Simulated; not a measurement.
Consider the formal hydrolysis of a C–Si bond: `[F][Zn][CH2][SiH3]` + H₂O → `O[CH2][Zn][F]` + SiH₄.

Calculated with an electronic-structure code (gas phase, PBE0-D4/def2-TZVP geometries, no zero-point term in ΔE). CCSD(T)/CBS adds triple-zeta CCSD(T) − MP2 to the extrapolated MP2 energy (def2 sets, frozen cores). This one scheme is used for every species. Functionals use def2-TZVPP. B3LYP here is the variant with VWN-RPA as its local correlation; programs differ in this. Scalar relativity is left out up to krypton. Each species was taken in one conformer, which may not be the lowest.

**Question.** Is it downhill or uphill in electronic energy at CCSD(T)/CBS, and by how much? (Best estimate.)

**Answer.** The calculation gave: Uphill: ΔE = +137.0 kJ/mol.

**Question.** What do these levels give: r2SCAN-D4, PBE0-D4, B3LYP-D4, PBE, HF/def2-QZVPP, SCS-MP2/def2-QZVPP? (Estimate.)

**Answer.** The calculation gave: r2SCAN-D4 124.3, PBE0-D4 127.0, B3LYP-D4 117.3, PBE 113.6, HF/def2-QZVPP 119.9, SCS-MP2/def2-QZVPP 135.6 kJ/mol.

Largest T1 diagnostic among the species: 0.016.

The D4 term adds +5.8 kJ/mol with B3LYP and +3.2 kJ/mol with PBE0; it sums over pairs of atoms, weighted by their polarisabilities, and B3LYP, whose exchange is more repulsive, gets the larger term. From PBE to PBE0 (25 % exact exchange), in def2-TZVPP and without D4, ΔE moves by +10.2 kJ/mol. In def2-TZVPP, CCSD(T) changes the Hartree–Fock value by +12.8 kJ/mol (the triples alone add +1.0 kJ/mol) and MP2 by +23.4 kJ/mol.

Wall-clock times of runs on species here (3 to 9 atoms): CCSD(T)/def2-TZVPP single point (2 runs), 0.3 to 1 s each on 2 threads; B3LYP-D4/def2-TZVPP single point (4 runs), 0.25 to 4.1 s each on 2 to 4 threads; PBE0-D4/def2-TZVP relaxation (4 runs), 0.8 to 17 s each on 2 to 4 threads; PBE0-D4/def2-TZVP vibrational analysis (3 runs), 0.8 to 55 s each on 2 to 4 threads. The processor was Arm Neoverse V2 (where recorded). Some hosts were shared, and the program was a development build.
